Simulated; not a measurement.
The numbers below are computed, except where a source is named.
All-electron atom: the argon ion Ar10+ in [He] 2s1 2p(1/2: 2, 3/2: 3) (not the ground configuration).

Code: a radial shooting solver on a logarithmic mesh with Libxc functionals. Model: Dirac Kohn-Sham, BLYP, spin-unpolarised, spherical densities, finite nucleus; Fermi nuclear charge, rms radius 3.4274 fm.

Energy parts (eV):
part                      energy
total                 -12860.515
kinetic                12948.692
electron-nucleus      -28195.166
Hartree                 3002.662
exchange-correlation    -616.703

Orbitals (lengths in bohr, moments of r in powers of bohr):
[
 {"orbital": "1s1/2", "occ.": "2", "eigenvalue (eV)": "-3448.967", "<r^2>": "0.009837", "<r>": "0.08553"},
 {"orbital": "2s1/2", "occ.": "1", "eigenvalue (eV)": "-572.2587", "<r^2>": "0.1818", "<r>": "0.3929"},
 {"orbital": "2p1/2", "occ.": "2", "eigenvalue (eV)": "-514.1843", "<r^2>": "0.1484", "<r>": "0.3479"},
 {"orbital": "2p3/2", "occ.": "3", "eigenvalue (eV)": "-511.5875", "<r^2>": "0.1499", "<r>": "0.3500"}
]

The highest occupied level is 2p3/2 at -511.59 eV. The electron density at the nucleus is 4174 e/bohr^3. The density falls to 0.001 e/bohr^3 at r = 1.22 bohr.

The run behind this took 0.06 s on one thread (processor not recorded).
